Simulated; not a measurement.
Results at the PBE0-D4/def2-TZVP geometry: size of the dipole moment (ωB97M-V/def2-TZVPP) 1.66 D; size of the dipole moment (PBE/def2-TZVPP) 1.56 D; HOMO–LUMO gap (PBE0/def2-TZVPP) 5.96 eV.

Each molecule was computed in one conformer, which needn't be the lowest.

Problem. Which molecule gave them?
A. `C[O][SnH]([Cl])[S]C`
B. `C[CH2][Sn]([CH3])([Br])[N](C)C`
C. `O[Si](O)(O)[O][Sn]([Cl])([Cl])[Cl]`
D. `CC[O][Sn]([F])([O]CC)[O]CC`

Solution. A. The others give `CC[O][Sn]([F])([O]CC)[O]CC`: 2.28, 2.25, 6.46; `C[CH2][Sn]([CH3])([Br])[N](C)C`: 3.35, 3.20, 5.83; `O[Si](O)(O)[O][Sn]([Cl])([Cl])[Cl]`: 2.08, 2.16, 6.71.

Wall-clock time of a run on species here: PBE0-D4/def2-TZVP vibrational analysis, 2.9 min. It ran on one NVIDIA H100 GPU, with 5 threads of AMD EPYC 7R13. Shared host and GPU; development build.
